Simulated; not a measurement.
`C=C=[CH][ZnH]` + CH₃OH → `C[O][ZnH]` + `C=C=C` at 700 K and 1 bar (ligand exchange at a Zn–C bond).

Isolated molecules relaxed with PBE0-D4/def2-TZVP; ΔE leaves out vibrations. CCSD(T)/CBS is the MP2 limit (def2-TZVPP, def2-QZVPP) plus CCSD(T) − MP2 in def2-TZVPP, frozen cores. This one scheme is used for every species. Scalar relativity is left out up to krypton.

```tsv
species	CCSD(T)/CBS energy (Eh)	H − E (kJ/mol)	S (J/(mol·K))
`C=C=[CH][ZnH]`	-1894.86314	196.5	402.2
CH₃OH	-115.61712	170.8	288.5
`C[O][ZnH]`	-1893.99751	175.3	372.7
`C=C=C`	-116.49399	189.5	308.4
```

H − E and S are ideal-gas, rigid-rotor, harmonic terms from PBE0-D4/def2-TZVP. 1 Eh = 2625.50 kJ/mol, R = 8.31446 J/(mol·K).

Q: By hand: ΔE, ΔH, ΔS and ΔG.

A: ΔE = (-1893.99751) + (-116.49399) − (-1894.86314) − (-115.61712) = -0.01124 Eh = -29.5 kJ/mol. Δ(H − E) = 175.3 + 189.5 − 196.5 − 170.8 = -2.5, so ΔH = -32.0 kJ/mol. ΔS = 372.7 + 308.4 − 402.2 − 288.5 = -9.6 J/(mol·K). ΔG = -32.0 − 700 × (-9.6)/1000 = -25.3 kJ/mol.

Q: By hand: the equilibrium constant, and the temperature at which ΔG would vanish if ΔH and ΔS stayed fixed.

A: log₁₀ K = −ΔG/(RT ln 10) = 1.9. ΔG = 0 at ΔH/ΔS = 3333 K, far beyond where these terms or the molecules hold.

The number of gas molecules stays the same, so ΔS is small and ΔH decides. A doubt of 5 kJ/mol in ΔE shifts log₁₀ K by 0.4 here. These are equilibria of isolated gas molecules and say nothing of rates. Largest T1 diagnostic: 0.017 (customary marks: 0.02 for closed shells, 0.045 for open ones).

Wall-clock times of runs on species here (6 to 8 atoms): PBE0-D4/def2-TZVPP single point (4 runs), 0.7 to 3.7 s each; CCSD(T)/def2-TZVPP single point (2 runs), 6.5 s each; PBE0-D4/def2-TZVP vibrational analysis (4 runs), 21 s to 2.4 min each; CCSD(T)/def2-QZVPP single point (2 runs), 87 s to 1.9 min each. They ran on 2 to 4 threads of various AMD EPYC and Arm Neoverse processors (where recorded). Some hosts were shared, and the program was a development build.
